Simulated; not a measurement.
The mercury ion Hg44+, 36 electrons, occupied as [Kr]. All-electron calculation, scalar-relativistic Kohn-Sham, LDA (Slater exchange, Perdew-Wang correlation), spin-unpolarised, spherical densities, point nucleus. Program: a radial shooting solver on a logarithmic mesh with Libxc functionals.

Normalised radial functions P(r) = r R(r), r in bohr:

```
   r/bohr * 3s, o 3p, + 4s (the largest magnitude, 2.69, reaches the edge; | marks zero, & curves that meet)
0.0006267                             o +*
0.0007065                             o +*
0.0007966                             o +*
0.0008982                             o + *
 0.001013                             o + *
 0.001142                             o + *
 0.001287                             o  + *
 0.001452                             o  + *
 0.001624                             o  + *
 0.001831                             o  +  *
 0.002064                             o   + *
 0.002327                             |o  +  *
 0.002624                             |o  +  *
 0.002958                             |o  +   *
 0.003336                             |o   +  *
 0.003761                             |o   +   *
  0.00424                             |o   +   *
 0.004781                             | o  +   *
  0.00539                             | o   +   *
 0.006078                             | o   +   *
 0.006853                             |  o  +   *
 0.007726                             |  o  +   *
 0.008711                             |   o+    *
 0.009822                             |    &   *
  0.01099                             |    &  *
  0.01239                             |   + o*
  0.01397                             |  +  *o
  0.01575                             | + *    o
  0.01775                             |+*       o
  0.02002                             &          o
  0.02257                          *+ |           o
  0.02545                       *  +  |             o
  0.02869                    *   +    |              o
  0.03235                  *   +      |              o
  0.03648               *     +       |               o
  0.04113              *     +        |              o
  0.04637             *      +        |             o
  0.05228              *      +       |           o
  0.05895                *     +      |         o
  0.06646                   *     +   |     o
  0.07434                       *   + |o
  0.08382                         o   * +
   0.0945                   o         |     +*
   0.1066              o              |        +   *
   0.1201         o                   |           +      *
   0.1355     o                       |            +          *
   0.1527   o                         |           +              *
   0.1722   o                         |       +                  *
   0.1942    o                        |  +                     *
   0.2189       o                  +  |                     *
   0.2468           o       +         |                *
   0.2783              + o            |            *
   0.3138          +         o        |       *
   0.3538         +             o     |    *
   0.3989          +               o  |  *
   0.4497             +             o |*
    0.503                 +          o|*
   0.5672                     +       &
   0.6395                        +    &
    0.721                           + &
   0.8129                            +&
   0.9166                             &
    1.033                             &
    1.165                             &
```

3s: eigenvalue -5565.7 eV, 2 radial nodes at r = 0.0197, 0.0834 bohr, <r> = 0.179 bohr, 90 % of the charge inside 0.261 bohr. 3p: eigenvalue -4978.6 eV, 1 radial node at r = 0.0768 bohr, <r> = 0.179 bohr, 90 % of the charge inside 0.267 bohr. 4s: eigenvalue -2586.6 eV, 3 radial nodes at r = 0.0195, 0.0787, 0.207 bohr, <r> = 0.360 bohr, 90 % of the charge inside 0.508 bohr.

The calculation behind this took 0.24 s of wall time on one thread (processor not recorded).
